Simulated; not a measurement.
Problem. These are the eigenvalues of the occupied orbitals of an atom or ion with whole-number occupations (hartree). All-electron calculation, scalar-relativistic Kohn-Sham, r2SCAN, spin-polarised, spherical densities, finite nucleus; meta-GGA in the generalised Kohn-Sham scheme; Fermi nuclear charge, rms radius of each element as measured or else 0.836 A^(1/3) + 0.57 fm. Program: a radial shooting solver on a logarithmic mesh with Libxc functionals.

1s up: -5655.008
1s down: -5655.007
2s up: -1214.875
2s down: -1214.587
2p up: -995.2735
2p down: -995.0193
3s up: -414.8353
3s down: -414.7507
3p up: -354.4506
3p down: -354.3474
3d up: -311.6466
3d down: -311.4272
4s up: -194.9314
4s down: -194.2396
4p up: -172.9076
4p down: -172.2283
4d up: -155.7411

Which element is it, and in what charge state? The configuration may be excited. Open shells, if any, are filled with parallel spins first.

Solution. Z = 102, nobelium, charge +63: No63+ in [Kr] 4d3. The list shows which subshells hold electrons but not how many an open one holds; the 1s level, -5655 hartree, gives Z - s = 106.3 by -(Z - s)^2/2, which with screening and relativity narrows Z to a few neighbours, and the depths of the outer levels then fix element, charge and occupations together.

Cost: the run behind this took 0.18 s of wall time on one thread (processor not recorded).
